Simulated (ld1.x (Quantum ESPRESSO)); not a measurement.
# Po (Z = 84): one change to a TM potential, before and after

| Quantity | Value |
| --- | --- |
| Element | Po |
| Generator | ld1.x (Quantum ESPRESSO) 7.5 |
| Type | norm-conserving Troullier–Martins (Kleinman–Bylander form) |
| Functional | PBE |
| Relativity | scalar-relativistic |
| Frozen core | [Xe] 4f14 5d10 |
| Valence charge | 6 |
| Reference configuration | 6s2 6p2 (charge +2) |
| Partial waves | 6s (bound): rc 1.45 bohr; 6d channel at 0.35 Ry: rc 1.75 bohr; 6p (bound): rc 2.05 bohr |
| Local potential | the p channel |
| Core correction | none |

All-electron outer shells of the reference configuration (PBE, scalar-relativistic, ld1.x):

```csv
shell,level (eV),outermost node (bohr),outermost maximum (bohr)
6s,-33.97,0.95,1.77
6p,-21.16,1.10,2.16
```

Change: wave 6s (bound): rc 1.45 bohr becomes 6s (bound): rc 1.62 bohr.

Cutoffs: the cutoffs (Ry, on a coarse ladder) from which the occupation-weighted sum of valence levels, in a spherical-Bessel basis at the reference potential, stays within 10 and 1 mRy of its value at 400 Ry; they do not see the model core or the augmentation charge, which bear on the density cutoff. Errors are all-electron minus pseudo energies relative to the spin-unpolarised reference configuration.

Task: How do hardness, ghosts and transferability respond?

Result: The potential gets softer (60 Ry and 160 Ry → 35 Ry and 70 Ry); both files keep a bound ghost (d); of the 7 tests that both files solve, the error grows in 0 and shrinks in 2 by more than 15 % and 0.3 meV (median size 52.7 → 47.4 meV). A larger radius leaves more room for a smooth pseudo-wave, so fewer plane waves are needed.

```tsv
quantity	base	changed
cutoff, loose	60 Ry	35 Ry
cutoff, tight	160 Ry	70 Ry
loose cutoff by channel (10 mRy a level)	s 40 Ry, p 12 Ry	s 30 Ry, p 12 Ry
bound ghosts	d	d
error for 6s2 6p4, meV [ΔE -26.20 eV]	+39	+38
error for 6s2 6p3, meV [ΔE -17.00 eV]	+17	+16
error for 6s2 6p1, meV [ΔE 25.51 eV]	+8.5	+7.0
error for 6s2 6p0, meV [ΔE 60.11 eV]	+131	+121
error for 6s1 6p5, meV [ΔE -14.75 eV]	+80	+73
error for 6s0 6p6, meV [ΔE -2.97 eV]	+206	+133
error for 6s1 6p4, meV [ΔE -4.84 eV]	+53	+47
s: phases at 2.25 bohr within 0.05 rad from the reference energy up to (Ry; the scan ends near 5)	0.7	0.8
p: phases at 2.25 bohr within 0.05 rad from the reference energy up to (Ry; the scan ends near 5)	2.8	2.8
d: phases at 2.25 bohr within 0.05 rad from the reference energy up to (Ry; the scan ends near 5)	to the end of the scan	to the end of the scan
```

 A true bound ghost makes a file unfit for plane-wave use even where its test errors are small: the radial tests pick states by their node count and pass the ghost by.

The phases are scanned on a grid, which can step over a narrow ghost, so a range of agreement may be shorter than given.

Run times: of two timed runs behind this, the shorter needed 1.7 s of wall time and the longer 2.3 s, on one thread (processor not recorded).
